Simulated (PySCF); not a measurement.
# Static response to an electric field

Species: Ti(C5H4Me)Br3, C₆H₇Br₃Ti (singlet state).
Structure used (PBE0-D3(BJ)/def2-SVP), in Å, numbered top down from 1:
```xyz
17
C6H7Br3Ti angstrom
Ti    -0.2670   -0.4912   -1.3300
C      0.3349    0.5377    0.6754
C      1.1854    1.7626    0.6519
C     -1.0848    0.4936    0.6196
C     -1.4946   -0.8581    0.6057
C     -0.3314   -1.6671    0.6787
C      0.7892   -0.8100    0.7274
H      2.1577    1.5560    0.1841
H      1.3658    2.1243    1.6770
H      0.6970    2.5691    0.0871
H     -1.7406    1.3585    0.5449
H     -2.5170   -1.2183    0.5016
H     -0.3077   -2.7548    0.6474
H      1.8315   -1.1230    0.7472
Br     1.9310   -0.4937   -2.2070
Br    -1.2818    1.3583   -2.3927
Br    -1.2963   -2.3445   -2.3579
```

Level: PBE0/def2-SVPD (PySCF), static field, nuclei fixed, core orbitals frozen in the response. The polarisability tensor in these axes (au):

```
x   165.69   6.48   4.45
y     6.48 171.17   6.36
z     4.45   6.36 163.58
```

Question: What are the eigenvalues, a third of the trace, and Δα (Δα² = ½Σ(αi − αj)² over the three pairs)?

Answer: Principal values 159.73, 161.42 and 179.29 au; mean 166.81 au = 24.72 Å³ = 27.50 × 10⁻⁴⁰ C²·m²/J; Δα = 18.78 au (11 % of the mean).

Question: What is the dipole moment, and where does it point?

Answer: (0.07, 0.50, 4.68) D, 4.71 D in size, pointing from the negative to the positive side. Measured along this direction, the outermost atoms are Br17 at the negative end and H9 at the positive end.

Question: Form Σ f/ω² (atomic units) for the 15 lowest TDDFT singlets, given as eV and f, and set it beside the mean polarisability, which is this sum over all singlets: 3.02, 0.0001; 3.10, 0.0078; 3.15, 0.0047; 3.16, 0.0050; 3.31, 0.0127; 3.37, 0.0076; 3.76, 0.0135; 3.78, 0.0303; 3.78, 0.0370; 4.20, 0.0021; 4.25, 0.0022; 4.37, 0.0004; 4.40, 0.0019; 4.42, 0.0020; 4.47, 0.0034.

Answer: They add up to 7.36 au, 4.4 % of the 166.81 au; the largest single term is 1.92 au, from the state at 3.78 eV. Terms in order: 0.01, 0.60, 0.35, 0.38, 0.86, 0.49, 0.71, 1.58, 1.92, 0.09, 0.09, 0.01, 0.07, 0.08, 0.13 au. Higher excitations give the rest. The strengths listed sum to 0.131.

Question: Orientational against electronic polarisability at 500 K (dilute gas, rigid molecules)?

Answer: In Gaussian units μ²/3kT = 107.21 Å³ against 24.72 Å³, a ratio of 4.34; the Debye molar polarisation (4π/3)N_A(α + μ²/3kT) is 332.8 cm³/mol, leaving out the vibrational part.

Question: What molar refraction does this α imply?

Answer: Lorentz–Lorenz: R = (4π/3)N_A α = 2.5225 cm³/(mol·Å³) × 24.72 Å³ = 62.4 cm³/mol, in the limit of long wavelengths.

Question: Give the eigenvalues of the traceless quadrupole moment Θ = ½Σq(3rr − r²1), origin at the centre of nuclear charge.

Answer: -1.90, -0.24, 2.13 D·Å. The values depend on the origin, since the dipole doesn't vanish. The electronic extent ⟨r²⟩ about the same centre is 3413 bohr², a root-mean-square distance of 2.37 Å for the 170 electrons.

Question: Along which axes do the principal values lie, and how far do the nuclei extend along each?

Answer: Largest value along (0.50, 0.74, 0.44), where the nuclei span 6.44 Å; middle along (0.80, -0.59, 0.09), 4.35 Å; least along (-0.33, -0.31, 0.89), 4.10 Å. The response follows the extents in order.

Isolated species at its PBE0-D3(BJ)/def2-SVP geometry, gas phase. The calculation is non-relativistic, for bromine too.

The TDDFT PBE0/def2-SVPD run behind this (17 atoms in its input) took 2.1 min of wall time on 2 threads of Intel Xeon at 2.6 GHz, with a peak memory of 2.4 GiB. The host was shared, so the time is rough.
